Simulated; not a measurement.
Question: The mean radii <r> (bohr) of the occupied orbitals of an atom or ion are listed with their occupations. Calculated with a radial shooting solver on a logarithmic mesh with Libxc functionals: scalar-relativistic Kohn-Sham, LDA (Slater exchange, Perdew-Wang correlation), spin-polarised, spherical densities, finite nucleus; Fermi nuclear charge, rms radius of each element as measured or else 0.836 A^(1/3) + 0.57 fm.

orbital  occ.      <r>
1s up       1  0.01530
1s down     1  0.01530
2s up       1  0.06423
2s down     1  0.06423
2p up       3  0.05869
2p down     3  0.05869
3s up       1   0.1630
3s down     1   0.1630
3p up       3   0.1645
3p down     3   0.1645
3d up       5   0.1482
3d down     5   0.1482
4s up       1   0.3211
4s down     1   0.3210
6p up       1   0.8309

Name the element and its charge. Open shells, if any, are filled with parallel spins first.

Answer: Z = 85, astatine, charge +54: At54+ in [Ar] 3d10 4s2 6p1. The 1s radius gives Z: for a bare nucleus <r> = (2 gamma + 1)/(2Z) with gamma = sqrt(1 - (Z/c)^2), 0.01511 bohr for Z = 85, and screening makes it slightly larger (0.01530 here). The occupations add up to 31, and the charge is Z minus that.

The calculation behind this took 0.2 s on one thread (processor not recorded).
